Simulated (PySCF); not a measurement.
Isomers of CH6Si3. All species are isolated molecules in the gas phase. One relaxed conformer stands for each flexible species; it need not be the lowest. Strings in code marks are SMILES.

The numbers are results of PBE0-D3(BJ)/def2-TZVP (PySCF), not measurements. Excitations are Tamm–Dancoff values on a coarser integration grid. The basis has no diffuse functions, so Rydberg states are missing or too high.

| species | S1 excitation (TDA) (eV) | S1 oscillator strength |
|---|---|---|
| `C1[SiH]=[SiH][SiH2]1` | 4.09 | 0.193 |
| `[SiH2]1[SiH]=C[SiH2]1` | 4.50 | 0.001 |
| `[SiH3][SiH]=C=[SiH2]` | 3.22 | 0.000 |
| `C=[Si]1[SiH2][SiH2]1` | 3.35 | 0.000 |
| `C[SiH]1[SiH]=[SiH]1` | 3.81 | 0.060 |
| `[Si]1(=[SiH][SiH2]1)C` | 3.95 | 0.068 |
| `[SiH2]=C1[SiH2][SiH2]1` | 3.33 | 0.003 |
| `[SiH2]=C[SiH]=[SiH2]` (Si–C–Si–Si torsion 48°) | 2.77 | 0.161 |
